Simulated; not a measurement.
Ir2+, 75 electrons, occupied as [Xe] 4f14 5d6 6s1 (not the ground configuration).

Method: scalar-relativistic Kohn-Sham, SCAN, spin-unpolarised, spherical densities, finite nucleus; meta-GGA in the generalised Kohn-Sham scheme; Fermi nuclear charge, rms radius 5.4032 fm; computed with a radial shooting solver on a logarithmic mesh with Libxc functionals.

Energy parts (eV):
part                       energy
total                  -485060.25
kinetic                 539078.18
electron-nucleus      -1201872.16
Hartree                 187168.80
exchange-correlation     -9435.06

Orbitals (lengths in bohr, moments of r in powers of bohr):
1s: occ. 2; eigenvalue (eV) -76217.39; <r^2> 0.0004196; <r> 0.01744
2s: occ. 2; eigenvalue (eV) -13378.68; <r^2> 0.006413; <r> 0.07358
2p: occ. 6; eigenvalue (eV) -11623.30; <r^2> 0.005363; <r> 0.06623
3s: occ. 2; eigenvalue (eV) -3157.977; <r^2> 0.04140; <r> 0.1903
3p: occ. 6; eigenvalue (eV) -2641.597; <r^2> 0.04240; <r> 0.1912
3d: occ. 10; eigenvalue (eV) -2071.836; <r^2> 0.03521; <r> 0.1734
4s: occ. 2; eigenvalue (eV) -696.5813; <r^2> 0.2020; <r> 0.4231
4p: occ. 6; eigenvalue (eV) -526.4465; <r^2> 0.2303; <r> 0.4501
4d: occ. 10; eigenvalue (eV) -316.6630; <r^2> 0.2646; <r> 0.4783
5s: occ. 2; eigenvalue (eV) -120.8300; <r^2> 1.069; <r> 0.9763
4f: occ. 14; eigenvalue (eV) -84.4603; <r^2> 0.3500; <r> 0.5347
5p: occ. 6; eigenvalue (eV) -76.7515; <r^2> 1.438; <r> 1.127
5d: occ. 6; eigenvalue (eV) -27.0144; <r^2> 2.919; <r> 1.582
6s: occ. 1; eigenvalue (eV) -23.0612; <r^2> 6.802; <r> 2.464

The highest occupied level is 6s at -23.061 eV. Summed over all electrons, <r^2> = 45.14 bohr^2, which gives a Langevin (diamagnetic) susceptibility term of -35.8 x 10^-6 cm^3/mol. The electron density at the nucleus is 1.947e+06 e/bohr^3 (large components only). The density falls to 0.001 e/bohr^3 at r = 3.81 bohr.

Empty levels of this run are not shown, since the potential may be unsettled where no density lies.

The run behind this took 0.19 s of wall time on one thread (processor not recorded).
